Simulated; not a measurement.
Species: F2+. Configuration: [He] 2s2 2p2 3p1 (not the ground configuration). Calculated with a radial shooting solver on a logarithmic mesh with Libxc functionals: Dirac Kohn-Sham, LDA (Slater exchange, Perdew-Zunger correlation), spin-unpolarised, spherical densities, finite nucleus; open shells fill j = l - 1/2 first; Fermi nuclear charge, rms radius 2.8976 fm.

Spin-orbit splittings of the eigenvalues, e(l+1/2) - e(l-1/2), with zeta = 2 splitting/(2l+1) and mean radii in bohr:

\begin{tabular}{lrrrrr}
shell & occ. & splitting (eV) & zeta (eV) & <r> j=l-1/2 & <r> j=l+1/2 \\ \hline
2p & 2 & 0.09962 & 0.06642 & 0.8361 & 0.8373 \\
3p & 1 & 0.01288 & 0.008585 & 2.917 & 2.920 \\
\end{tabular}

The run behind this took 0.04 s of wall time on one thread (processor not recorded).
